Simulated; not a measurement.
Results of a calculation; reference values are marked as such.
Species: neutral berkelium. Configuration: [Rn] 5f9 7s2. Level of theory: Dirac Kohn-Sham, exchange-only PBE, spin-unpolarised, spherical densities, finite nucleus; open shells fill j = l - 1/2 first; Fermi nuclear charge, rms radius 5.82 fm (estimated from 0.836 A^(1/3) + 0.57 fm) (a radial shooting solver on a logarithmic mesh with Libxc functionals).

Unscreened Slater integrals over Kohn-Sham orbitals (eV). Large and small components are both included.

integral,value
"F0(5f7/2,5f7/2)",19.446
"F2(5f7/2,5f7/2)",9.3428
"F4(5f7/2,5f7/2)",6.0155
"F6(5f7/2,5f7/2)",4.3887
"F0(5f7/2,5f5/2)",19.869
"F2(5f7/2,5f5/2)",9.5801
"F4(5f7/2,5f5/2)",6.1778
"G2(5f7/2,5f5/2)",9.5656
"G4(5f7/2,5f5/2)",6.1706
"G6(5f7/2,5f5/2)",4.5056
"F0(5f7/2,7s1/2)",7.6766
"G3(5f7/2,7s1/2)",0.46360
"F0(5f7/2,6p3/2)",15.492
"F2(5f7/2,6p3/2)",6.6907
"G2(5f7/2,6p3/2)",4.5041
"G4(5f7/2,6p3/2)",3.2648
"F0(5f5/2,5f5/2)",20.314
"F2(5f5/2,5f5/2)",9.8399
"F4(5f5/2,5f5/2)",6.3575
"F0(5f5/2,7s1/2)",7.7083
"G3(5f5/2,7s1/2)",0.41089
"F0(5f5/2,6p3/2)",15.704
"F2(5f5/2,6p3/2)",6.6692
"G2(5f5/2,6p3/2)",4.3303
"G4(5f5/2,6p3/2)",3.1653
"F0(7s1/2,7s1/2)",5.9973
"F0(7s1/2,6p3/2)",7.4890
"G1(7s1/2,6p3/2)",0.84400
"F0(6p3/2,6p3/2)",13.810
"F2(6p3/2,6p3/2)",7.4875

Run time: the run behind this took 0.19 s (wall time) on one thread of Arm Neoverse V2. The host was shared with other jobs.
